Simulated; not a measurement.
H4AlNSi, SMILES `N[Si][AlH2]` (lower singlet) (charge 0, multiplicity 1). This singlet lies 0.79 eV below the relaxed triplet at the level frozen-core CCSD(T)/cc-pVTZ.

Cartesian coordinates (Å):
SMILES: [AlH2][Si]N
```xyz
7

N     -1.4943    -0.2583    -0.1068
Si    -0.4116    -1.5829     0.0397
Al     1.5210     0.0750     0.1189
H     -2.4924    -0.3984    -0.1806
H     -1.2530     0.7238    -0.1326
H      3.0933    -0.1669     0.2584
H      1.0370     1.6076     0.0029
```
Charge 0, multiplicity 1.

The restricted HF start is unstable towards unrestricted orbitals.

Q: Give the natural occupations of the active orbitals, the CASSCF energy and the corrected energy for frozen-core SC-NEVPT2@CASSCF(2e,2o)/cc-pVTZ // PBE0-D3(BJ)/def2-TZVP run with an electronic-structure code.

A: 
| Item | Result |
|---|---|
| natural occupations | 1.93, 0.07 |
| CASSCF energy | -587.6536 Ha |
| corrected energy | -588.0307 Ha |
